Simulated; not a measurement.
Gas-phase electronic energies from the program, PBE0-D4/def2-TZVP geometries. CBS: MP2 limit from def2 TZ/QZ plus the TZ coupled-cluster correction, frozen cores. DFT in def2-TZVPP. B3LYP here is the variant with VWN-RPA as its local correlation; programs differ in this. For As, Ge outer-core shells are correlated without core-valence functions, which leaves a few kJ/mol of doubt a bond. Scalar relativity is left out up to krypton. Each species was taken in one conformer, which may not be the lowest.

`C[O][Ge][SH]` + `N[AsH][SiH3]` → `[NH2][Ge][SH]` + `CO[AsH][SiH3]`  (redistribution)

```tsv
species	B3LYP energy (Eh)
`C[O][Ge][SH]`	-2591.10173
`N[AsH][SiH3]`	-2583.82852
`[NH2][Ge][SH]`	-2531.90612
`CO[AsH][SiH3]`	-2643.02334
```

(1) Work out ΔE.

(2) What do rigid-rotor, harmonic-oscillator terms from PBE0-D4/def2-TZVP frequencies (298.15 K, 1 bar) make of the CCSD(T)/CBS value? (Best estimate.)

Largest T1 diagnostic among the species: 0.015.

Results:

(1) ΔE = (-2531.90612) + (-2643.02334) − (-2591.10173) − (-2583.82852) = 0.00079 Eh = +0.02 eV. CCSD(T)/CBS gives +0.02 eV.

(2) The program gave: ΔZPE = -0.01 eV, ΔH = +0.02 eV, ΔS = 9 J/(mol·K), ΔG = -0.01 eV. Modes under 50 cm⁻¹ make the entropy rough.

In def2-TZVPP, CCSD(T) changes the Hartree–Fock value by +0.05 eV (the triples alone add +0.01 eV) and MP2 changes it by +0.05 eV. Leaving LDA and LC-ωPBE aside and taking each functional with its dispersion term where it has one, the values, not all of them listed here, spread over 0.05 eV, from r2SCAN0-D4 to revPBE-D4.

Wall times of runs on species here (6 to 11 atoms): revPBE-D4/def2-TZVPP single point (4 runs), 0.8 to 4.8 s each; PBE0-D4/def2-TZVPP single point (4 runs), 1.1 to 8 s each; PBE0-D4/def2-TZVP relaxation (4 runs), 9 s to 2.6 min each; PBE0-D4/def2-TZVP vibrational analysis (4 runs), 29 s to 13 min each. They ran on 2 to 4 threads of Arm Neoverse V1 or Arm Neoverse V2 (where recorded). Some hosts were shared with other jobs. The program was a development build.
